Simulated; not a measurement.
Reactions of C$_{6}$H$_{12}$O (`CCC(C)C(C)=O`).

Computed with an electronic-structure code on PBE0-D4/def2-TZVP structures; ΔE is electronic, products minus reactants. CBS: MP2 limit from def2 TZ/QZ plus the TZ coupled-cluster correction, frozen cores. This one scheme is used for every species. DFT in def2-TZVPP. Triplets are unrestricted, without spin–orbit coupling. Elements past krypton have def2 core potentials. For Br, Sn outer-core shells are correlated without core-valence functions, which leaves a few kJ/mol of doubt a bond. Scalar relativity is left out up to krypton. One conformer a species, not always the lowest.

```json
{"reaction": "`CCC(C)C(C)=O` + NH₃ → `CCC(C)N` + acetaldehyde", "PBE0-D4 (kcal/mol)": "13.7", "B2PLYP (kcal/mol)": "12.7", "CCSD(T)/CBS(def2) (kcal/mol)": "14.5"}
{"reaction": "`CCC(C)C(C)=O` → `OC1CCCCC1`", "PBE0-D4 (kcal/mol)": "-5.5", "B2PLYP (kcal/mol)": "-0.5", "CCSD(T)/CBS(def2) (kcal/mol)": "-4.3"}
{"reaction": "`CCC(C)C(C)=O` → `C=COCCCC`", "PBE0-D4 (kcal/mol)": "23.9", "B2PLYP (kcal/mol)": "23.3", "CCSD(T)/CBS(def2) (kcal/mol)": "23.8"}
{"reaction": "`CCC(C)C(C)=O` → `CCCC(C)=O` + `[CH2]` (triplet)", "PBE0-D4 (kcal/mol)": "104.7", "B2PLYP (kcal/mol)": "102.8", "CCSD(T)/CBS(def2) (kcal/mol)": "105.9"}
{"reaction": "`CCC(C)C(C)=O` + H₂ → `CCCC(C)=O` + CH₄", "PBE0-D4 (kcal/mol)": "-15.2", "B2PLYP (kcal/mol)": "-16.6", "CCSD(T)/CBS(def2) (kcal/mol)": "-14.4"}
{"reaction": "`CCC(C)C(C)=O` → `CCCC(=O)CC`", "PBE0-D4 (kcal/mol)": "1.3", "B2PLYP (kcal/mol)": "1.3", "CCSD(T)/CBS(def2) (kcal/mol)": "1.7"}
{"reaction": "`CCC(C)C(C)=O` + H₂ → `CC(=O)C(C)C` + CH₄", "PBE0-D4 (kcal/mol)": "-15.5", "B2PLYP (kcal/mol)": "-17.0", "CCSD(T)/CBS(def2) (kcal/mol)": "-15.0"}
{"reaction": "`CCC(C)C(C)=O` → `CCCCC(C)=O`", "PBE0-D4 (kcal/mol)": "0.1", "B2PLYP (kcal/mol)": "0.0", "CCSD(T)/CBS(def2) (kcal/mol)": "0.7"}
{"reaction": "`CCC(C)C(C)=O` + HBr → `CCC(C)Br` + acetaldehyde", "PBE0-D4 (kcal/mol)": "7.2", "B2PLYP (kcal/mol)": "5.6", "CCSD(T)/CBS(def2) (kcal/mol)": "6.7"}
{"reaction": "`CCC(C)C(C)=O` + `C[NH][SnH]([F])[Cl]` → `CC[N](C)[SnH]([F])[Cl]` + `CCC(C)=O`", "PBE0-D4 (kcal/mol)": "4.1", "B2PLYP (kcal/mol)": "4.5", "CCSD(T)/CBS(def2) (kcal/mol)": "4.2"}
```

Largest T1 diagnostic: 0.014, for `CC=O`.

Wall times of runs on species here (2 to 19 atoms): PBE0-D4/def2-TZVPP single point (18 runs), 0.05 to 14 s each on 2 to 4 threads, plus one NVIDIA H100 GPU for 9 of the runs; CCSD(T)/def2-TZVPP single point (18 runs), 0.1 s to 11 min each on 2 to 4 threads, plus one NVIDIA H100 GPU for 9 of the runs; PBE0-D4/def2-TZVP vibrational analysis (11 runs), 0.15 s to 4 min each on 2 to 4 threads, plus one NVIDIA H100 GPU for 2 of the runs; PBE0-D4/def2-TZVP relaxation (18 runs), 0.15 to 48 s each on 2 to 4 threads, plus one NVIDIA H100 GPU for 9 of the runs. They ran on various AMD EPYC, Arm Neoverse and Intel Xeon processors (where recorded). Some hosts and some GPUs were shared, and the program was a development build.
